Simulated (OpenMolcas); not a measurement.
# OpenMolcas run: No VI

Input:

```
&GATEWAY
Basis set
No.....  / inline
102.0 3
35 12
324.89842e10
304.197620e9
45797007000.00000000
9017584600.00000000
2217541500.00000000
665488300.00000000
235112090.00000000
93565629.00000000
34428209.00000000
11470997.00000000
3800047.00000000
1303436.80000000
470673.72000000
180448.47000000
74289.26300000
32768.45600000
15141.26100000
7241.47920000
3585.95650000
1812.27930000
918.43375000
471.84691000
245.87404000
121.00148000
70.28100800
38.97715000
21.31802900
12.02810100
6.41548170
3.34614270
1.32077440
0.76640180
0.36074458
806.11525e-4
311.10764e-4
4.9e-06 -2.2e-06 1.1e-06 6e-07 -3e-07 -1e-07 0 0 0 0 0 0
1.86e-05 -8.3e-06 4.1e-06 2.2e-06 -1.1e-06 -5e-07 1e-07 0 0 0 0 0
5.24e-05 -2.34e-05 1.16e-05 6.2e-06 -3.2e-06 -1.4e-06 4e-07 0 0 0 0 0
0.0001257 -5.6e-05 2.77e-05 1.47e-05 -7.6e-06 -3.4e-06 8e-07 0 0 0 0 0
0.0002562 -0.0001139 5.63e-05 2.99e-05 -1.55e-05 -6.9e-06 1.7e-06 0 0 0 0 0
0.0004614 -0.0002047 0.0001012 5.36e-05 -2.79e-05 -1.24e-05 3.1e-06 0 0 0 0 0
0.0007416 -0.0003284 0.0001623 8.6e-05 -4.47e-05 -1.99e-05 4.9e-06 0 0 0 0 0
0.0012502 -0.000553 0.0002732 0.0001448 -7.52e-05 -3.35e-05 8.2e-06 0 0 0 0 0
0.0026051 -0.0011512 0.0005687 0.0003014 -0.0001566 -6.96e-05 1.72e-05 0 0 0 0 0
0.0052117 -0.0023028 0.0011376 0.000603 -0.0003132 -0.0001393 3.43e-05 0 0 0 0 0
0.009806 -0.004339 0.0021443 0.0011366 -0.0005904 -0.0002626 6.47e-05 0 0 0 0 0
0.0176393 -0.0078365 0.0038756 0.0020546 -0.0010674 -0.0004747 0.000117 0 0 0 0 0
0.0304036 -0.0136127 0.0067424 0.0035759 -0.0018578 -0.0008263 0.0002037 0 0 0 0 0
0.0499418 -0.0226636 0.0112519 0.0059711 -0.003103 -0.0013803 0.0003402 0 0 0 0 0
0.0773401 -0.0358287 0.0178599 0.009488 -0.0049311 -0.0021934 0.0005406 0 0 0 0 0
0.1153996 -0.0551528 0.0276408 0.0147037 -0.007648 -0.0034029 0.000839 0 0 0 0 0
0.1672644 -0.0835411 0.0422543 0.0225343 -0.0117202 -0.0052139 0.0012847 0 0 0 0 0
0.2222269 -0.1182372 0.0604588 0.032326 -0.0168497 -0.0075016 0.0018503 0 0 0 0 0
0.2511668 -0.1420297 0.0736682 0.0395581 -0.0205869 -0.0091592 0.0022556 0 0 0 0 0
0.2135407 -0.1087861 0.0532849 0.0280494 -0.0146263 -0.0065137 0.0016094 0 0 0 0 0
0.0984049 0.08504 -0.076053 -0.0462174 0.0251551 0.0113264 -0.0028022 0 0 0 0 0
0.0126782 0.4078644 -0.3663495 -0.2278336 0.1234459 0.0555095 -0.0136966 0 0 0 0 0
0.0010171 0.4792996 -0.521084 -0.3441637 0.1919365 0.0869841 -0.0215056 0 0 0 0 0
-0.0007776 0.1707142 0.0504091 0.0868262 -0.0610406 -0.0293154 0.0073064 0 0 0 0 0
0.0007035 -0.0180056 0.7613261 0.9324645 -0.6154391 -0.2911202 0.0724253 0 0 0 0 0
-0.0005438 0.0150418 0.4456182 0.6044373 -0.4304336 -0.2112785 0.0527611 0 0 0 0 0
0.000392 -0.0093647 0.0582993 -0.7518474 0.8211697 0.4477376 -0.1135367 0 0 0 0 0
-0.0002453 0.0055057 -0.001063 -0.8032014 1.249588 0.7618933 -0.1969406 0 0 0 0 0
0.0001277 -0.0027921 0.0010739 -0.1146105 -0.5770524 -0.550887 0.1504703 0 0 0 0 0
-5.73e-05 0.0012405 -0.0006487 -0.0011442 -1.0741209 -1.0809896 0.3040047 0 0 0 0 0
2.95e-05 -0.000636 0.0002737 -0.0003584 -0.1596401 0.1792798 -0.062024 1 0 0 0 0
-1.92e-05 0.0004126 -0.0001764 9.64e-05 0.040053 0.8553697 -0.3397984 0 1 0 0 0
5.1e-06 -0.0001109 5.08e-05 2.04e-05 -0.0085133 0.3883299 -0.2948199 0 0 1 0 0
-1e-06 2.09e-05 -9.3e-06 -3.1e-06 0.0013394 0.008632 0.5963374 0 0 0 1 0
4e-07 -8e-06 3.6e-06 1.5e-06 -0.0005029 -0.0018653 0.5986619 0 0 0 0 1
26 10
480367830.00000000
67913052.00000000
13747703.00000000
3375898.70000000
966697.86000000
314081.91000000
112045.26000000
42893.58200000
17545.41100000
7609.63620000
3461.22700000
1649.78690000
823.07748000
426.58298000
227.12643000
122.97752000
68.65903800
38.49108800
21.20205000
11.94810200
6.57427980
3.49654270
1.77760970
0.82803544
0.37302744
0.15022828
1.19e-05 -6.4e-06 -3.4e-06 -1.7e-06 7e-07 0 0 0 0 0
3.7e-05 -1.99e-05 -1.07e-05 -5.4e-06 2.1e-06 0 0 0 0 0
0.0001 -5.39e-05 -2.89e-05 -1.46e-05 5.6e-06 0 0 0 0 0
0.0002482 -0.000134 -7.19e-05 -3.63e-05 1.38e-05 0 0 0 0 0
0.0005737 -0.0003105 -0.0001667 -8.41e-05 3.21e-05 0 0 0 0 0
0.0012816 -0.000696 -0.0003739 -0.0001887 7.2e-05 0 0 0 0 0
0.002877 -0.0015697 -0.0008443 -0.0004263 0.0001628 0 0 0 0 0
0.0065295 -0.0035855 -0.0019316 -0.0009753 0.0003724 0 0 0 0 0
0.0148568 -0.0082341 -0.0044473 -0.0022482 0.0008591 0 0 0 0 0
0.0340581 -0.0191319 -0.010367 -0.0052416 0.0020016 0 0 0 0 0
0.0765432 -0.0438994 -0.0239253 -0.0121283 0.0046388 0 0 0 0 0
0.1564957 -0.0924706 -0.0507798 -0.0257609 0.0098409 0 0 0 0 0
0.266419 -0.1633283 -0.0906937 -0.0462478 0.0177256 0 0 0 0 0
...
```

Launched by
```bash
OMP_NUM_THREADS=1 MOLCAS_MEM=2252 MOLCAS_PROJECT=a pymolcas a.inp > a.log  # once for each step of the input, in one work folder
```

A driver script runs the steps one by one and writes start.orb anew before each from the orbitals found so far.

Output, cut to the results:

```
--- SEWARD ---
Basis set label: NO..............................................................................

      Electronic valence basis set:
      ------------------
      Associated Effective Charge 102.000000 au
      Associated Actual Charge    102.000000 au
      Nuclear Model: Finite nucleus - Gaussian distribution
        Gaussian exponent, Xi/bohr**(-2):  1.20711E+08

      Shell  nPrim  nBasis  Cartesian Spherical Contaminant
         s      35      12        X
         p      26      10        X
         d      18       7                 X
         f      13       6                 X
Relativistic=R03O02
                  Relativistic Douglas-Kroll-Hess integrals:
                    - DKH order of Hamiltonian: 3
                    - DKH order of Properties : 2
--- RASSCF ---
Wave function specifications:
      -----------------------------

      Number of closed shell electrons          86
      Number of electrons in active shells      11
      Max number of holes in RAS1 space          0
      Max nr of electrons in RAS3 space          0
      Number of inactive orbitals               43
      Number of active orbitals                  7
      Number of secondary orbitals              69
      Spin quantum number                      1.5
      State symmetry                             2
Orbital specifications:
      -----------------------

      Symmetry species                           1   2
                                                ag  au
      Frozen orbitals                            0   0
      Inactive orbitals                         21  22
      Active orbitals                            0   7
      RAS1 orbitals                              0   0
      RAS2 orbitals                              0   7
      RAS3 orbitals                              0   0
      Secondary orbitals                        26  43
      Deleted orbitals                           0   0
      Number of basis functions                 47  72
      Number of CSFs                            35
      Number of root(s) required                35
      Iter CI   SX   CI       RASSCF       Energy    max ROT     max BLB   max BLB  Level Ln srch  Step   QN
          iter iter root      energy       change     param      element    value   shift minimum  type update
 Nr of preliminary CI iterations:   1
      Total energies have been shifted. Add               -36000.00 au
        1   1   21    0  -554.36862169    0.00E+00   1.10E-01*   1  26 1 -1.72E+01*  0.00   0.00    SX    NO
        2   1   22    0  -555.57499736   -1.21E+00* -3.05E-02   19  31 1 -6.22E-01*  0.00   0.00    SX    NO
        3   1   21    0  -555.69153058   -1.17E-01*  3.35E-02   18  30 1  3.76E-01*  0.00   0.00    SX    NO
        4   1   22    0  -555.72137430   -2.98E-02*  2.82E-02   16  28 1 -3.04E-01*  0.00   0.00    SX    NO
        5   1   21    0  -555.73726198   -1.59E-02*  1.17E-02   18  30 1  2.51E-01*  0.00   0.54    LS   YES
        6   1   19    0  -555.77521886   -3.80E-02*  1.67E-03   20  32 1  1.96E-02*  0.00   1.10    QN   YES
        7   1   15    0  -555.77553563   -3.17E-04* -1.02E-04   21  23 1  1.33E-03*  0.00   0.97    QN   YES
        8   1    9    0  -555.77553664   -1.01E-06* -8.15E-06   15  27 1 -2.98E-04*  0.00   0.91    QN   YES
        9   1    6    0  -555.77553667   -2.69E-08*  1.10E-06   15  27 1  1.64E-05   0.00   0.98    QN   YES
       10   1    2    0  -555.77553667   -5.38E-10  -1.57E-07   21  25 1 -7.45E-06   0.00   1.00    QN   YES
      Convergence after 10 iterations
       11   1    2    0  -555.77553667    7.28E-11  -1.57E-07   21  26 1  7.99E-06   0.00   1.00    QN   YES
      Natural orbitals and occupation numbers for root  1
      sym 2:   1.980436   1.522882   1.683060   1.325619   1.481477   1.599832   1.406696
      Natural orbitals and occupation numbers for root  2
      sym 2:   1.696332   1.921496   1.145020   1.323143   1.732852   1.877016   1.304140
      Natural orbitals and occupation numbers for root  3
      sym 2:   1.604209   1.368932   1.952063   1.777918   1.235360   1.664428   1.397090
::    RASSCF root number  1 Total energy: -36555.84340406
::    RASSCF root number  2 Total energy: -36555.84340406
::    RASSCF root number  3 Total energy: -36555.84340406
::    RASSCF root number  4 Total energy: -36555.84340406
::    RASSCF root number  5 Total energy: -36555.84340406
::    RASSCF root number  6 Total energy: -36555.84340406
...
--- RASSI ---
SPIN-FREE ENERGIES:
  (Shifted by EMIN (a.u.) =     -36555.8434040602)

 SF State       Relative EMIN(au)   Rel lowest level(eV)    D:o, cm**(-1)      L_eff

     1             0.0000000000        0.0000000000              0.0000         6.0
     2             0.0000000000        0.0000000000              0.0000         6.0
     3             0.0000000000        0.0000000000              0.0000         6.0
     4             0.0000000000        0.0000000000              0.0000         6.0
     5             0.0000000000        0.0000000000              0.0000         6.0
     6             0.0000000000        0.0000000000              0.0000         6.0
     7             0.0000000000        0.0000000000              0.0000         6.0
     8             0.0000000000        0.0000000000              0.0000         6.0
     9             0.0000000000        0.0000000000              0.0000         6.0
    10             0.0000000000        0.0000000000              0.0000         6.0
    11             0.0000000000        0.0000000000              0.0000         6.0
    12             0.0000000000        0.0000000000              0.0000         6.0
    13             0.0000000000        0.0000000000              0.0000         6.0
    14             0.0678673892        1.8467657413          14895.1702         3.0
    15             0.0678673892        1.8467657413          14895.1702         3.0
    16             0.0678673892        1.8467657413          14895.1702         3.0
    17             0.0678673892        1.8467657413          14895.1702         3.0
    18             0.0678673892        1.8467657413          14895.1702         0.4
    19             0.0678673892        1.8467657413          14895.1702         3.0
    20             0.0678673892        1.8467657413          14895.1702         3.0
    21             0.0678673892        1.8467657413          14895.1702         3.0
...
```

Levels above the lowest, from the spin-orbit matrix, grouped by J:

```json
{"Configuration": "5f¹¹", "Term": "⁴I°", "J": "15/2", "E (cm⁻¹)": "0.0", "Term weight %": "90", "Second": "10 ²K°"}
{"Configuration": "5f¹¹", "Term": "²G°(1)", "J": "9/2", "E (cm⁻¹)": "12840", "Term weight %": "41", "Second": "37 ⁴F°"}
{"Configuration": "5f¹¹", "Term": "²H°(1)", "J": "11/2", "E (cm⁻¹)": "15500", "Term weight %": "50", "Second": "22 ⁴I°"}
{"Configuration": "5f¹¹", "Term": "⁴I°", "J": "13/2", "E (cm⁻¹)": "17503", "Term weight %": "97", "Second": "3 ²K°"}
{"Configuration": "5f¹¹", "Term": "²P°", "J": "3/2", "E (cm⁻¹)": "20134", "Term weight %": "35", "Second": "28 ²D°(1)"}
{"Configuration": "5f¹¹", "Term": "⁴I°", "J": "9/2", "E (cm⁻¹)": "27999", "Term weight %": "35", "Second": "32 ⁴F°"}
{"Configuration": "5f¹¹", "Term": "⁴F°", "J": "5/2", "E (cm⁻¹)": "30629", "Term weight %": "44", "Second": "28 ²D°(1)"}
{"Configuration": "5f¹¹", "Term": "⁴G°", "J": "11/2", "E (cm⁻¹)": "31194", "Term weight %": "48", "Second": "48 ⁴I°"}
{"Configuration": "5f¹¹", "Term": "⁴F°", "J": "7/2", "E (cm⁻¹)": "32355", "Term weight %": "83", "Second": "14 ²G°(1)"}
{"Configuration": "5f¹¹", "Term": "⁴S°", "J": "3/2", "E (cm⁻¹)": "34473", "Term weight %": "46", "Second": "30 ⁴F°"}
{"Configuration": "5f¹¹", "Term": "²K°", "J": "15/2", "E (cm⁻¹)": "37377", "Term weight %": "77", "Second": "13 ²L°"}
{"Configuration": "5f¹¹", "Term": "⁴G°", "J": "7/2", "E (cm⁻¹)": "38264", "Term weight %": "35", "Second": "35 ²G°(1)"}
{"Configuration": "5f¹¹", "Term": "⁴G°", "J": "9/2", "E (cm⁻¹)": "38973", "Term weight %": "59", "Second": "19 ⁴F°"}
{"Configuration": "5f¹¹", "Term": "²H°(1)", "J": "11/2", "E (cm⁻¹)": "43794", "Term weight %": "49", "Second": "29 ⁴I°"}
{"Configuration": "5f¹¹", "Term": "²D°(2)", "J": "5/2", "E (cm⁻¹)": "45272", "Term weight %": "35", "Second": "30 ⁴D°"}
{"Configuration": "5f¹¹", "Term": "²P°", "J": "1/2", "E (cm⁻¹)": "45906", "Term weight %": "86", "Second": "14 ⁴D°"}
{"Configuration": "5f¹¹", "Term": "²K°", "J": "13/2", "E (cm⁻¹)": "46999", "Term weight %": "60", "Second": "40 ²I°"}
{"Configuration": "5f¹¹", "Term": "⁴I°", "J": "9/2", "E (cm⁻¹)": "47919", "Term weight %": "40", "Second": "29 ⁴G°"}
{"Configuration": "5f¹¹", "Term": "⁴F°", "J": "3/2", "E (cm⁻¹)": "49066", "Term weight %": "32", "Second": "21 ⁴D°"}
{"Configuration": "5f¹¹", "Term": "⁴G°", "J": "5/2", "E (cm⁻¹)": "50646", "Term weight %": "50", "Second": "18 ²F°"}
{"Configuration": "5f¹¹", "Term": "²I°", "J": "11/2", "E (cm⁻¹)": "51981", "Term weight %": "56", "Second": "34 ²H°(2)"}
{"Configuration": "5f¹¹", "Term": "⁴D°", "J": "7/2", "E (cm⁻¹)": "52768", "Term weight %": "84", "Second": "7 ²G°(1)"}
{"Configuration": "5f¹¹", "Term": "²L°", "J": "17/2", "E (cm⁻¹)": "53316", "Term weight %": "100", "Second": ""}
{"Configuration": "5f¹¹", "Term": "⁴G°", "J": "7/2", "E (cm⁻¹)": "57531", "Term weight %": "48", "Second": "42 ²G°(1)"}
```

High states are left out of the spin-orbit mixing, so the order of close 5f levels may be wrong. Without dynamic correlation excited terms often stand tens of per cent too high (terms of higher spin than the ground term too low), and those without a measured partner can miss by more than the paired ones. Levels of configurations outside the active space are missing. The first state left out of the spin-orbit step lies near 93000 cm-1 above the lowest spin-free state of the reference (among the parities and spins computed), and the list stops at four fifths of that energy or lower. The table shows the lowest 24 of 33 levels.

The term weight is that of the spin-free term in the level, not the purity of its configuration. A number in round brackets counts repeated terms of one configuration in the order of the reference energies. ° marks odd parity.

Timing: the OpenMolcas run behind this needed 56 s (wall time) on one thread (processor not recorded).
